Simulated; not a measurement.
Reactions of `CB([SiH3])[SiH3]`.

Computed with an electronic-structure code on PBE0-D4/def2-TZVP structures; ΔE is electronic, products minus reactants. CCSD(T)/CBS is the MP2 limit (def2-TZVPP, def2-QZVPP) plus CCSD(T) − MP2 in def2-TZVPP, frozen cores. This one scheme is used for every species, atoms too. Functionals use def2-TZVPP. B3LYP here is the variant with VWN-RPA as its local correlation; programs differ in this. No spin–orbit coupling; open shells (•) take unrestricted orbitals. Spin–orbit coupling would lower the free atoms: a little for B, C, Si. For Se outer-core shells are correlated without core-valence functions, so the limit isn't a true one: a few kJ/mol of doubt a bond, and 10 to 20 or more in all where bonds break to atoms. Scalar relativity is left out up to krypton. One conformer a species, not always the lowest.

| reaction | PBE0-D4 (kJ/mol) | B3LYP-D4 (kJ/mol) | B2PLYP (kJ/mol) |
| --- | --- | --- | --- |
| `CB([SiH3])[SiH3]` → `B[SiH2]C[SiH3]` | 10 | 5 | -1 |
| `CB([SiH3])[SiH3]` → `[SiH3]B[SiH3]` + `[CH2]` (triplet) | 487 | 480 | 475 |
| `CB([SiH3])[SiH3]` + `CC(=O)[SeH]` → `C[Se]C(C)=O` + `[SiH3]B[SiH3]` | 56 | 53 | 50 |
| `CB([SiH3])[SiH3]` → B• + C• + 9 H• + 2 Si• | 4187 | 4212 | 4150 |
| `CB([SiH3])[SiH3]` + `OC1=CS1` → `[SiH3]OC1=CS1` + `CB[SiH3]` | -88 | -105 | -110 |
| `CB([SiH3])[SiH3]` + NH₃ → `CB(N)[SiH3]` + SiH₄ | -152 | -160 | -165 |
| `CB([SiH3])[SiH3]` + H–F → `CB(F)[SiH3]` + SiH₄ | -150 | -164 | -172 |
| `CB([SiH3])[SiH3]` + `OBOCF` → `FCOBO[SiH3]` + `CB[SiH3]` | -81 | -97 | -104 |
| `CB([SiH3])[SiH3]` → `CB[SiH3]` + `[SiH2]` | 242 | 221 | 216 |
| `CB([SiH3])[SiH3]` + `CC(=N)[SiH3]` → `C/C([SiH3])=N\[SiH3]` + `CB[SiH3]` | -29 | -41 | -43 |

Give the CCSD(T)/CBS values in the same order. (Best estimate.)

The calculation gave: -2, 485, 50, 4193, -105, -156, -154, -98, 224, -36 kJ/mol.

Largest T1 diagnostic: 0.014, for `[SiH2]`.

Wall times of runs on species here (2 to 14 atoms): PBE0-D4/def2-TZVPP single point (19 runs), 0.15 to 5 s each on 2 to 4 threads, plus one NVIDIA H100 GPU for one of the runs; PBE0-D4/def2-TZVP vibrational analysis (15 runs), 0.9 s to 3.9 min each on 2 to 4 threads, plus one NVIDIA H100 GPU for one of the runs. They ran on various AMD EPYC, Arm Neoverse and Intel Xeon processors (where recorded). Some hosts and some GPUs were shared, so the times are rough. The program was a development build.
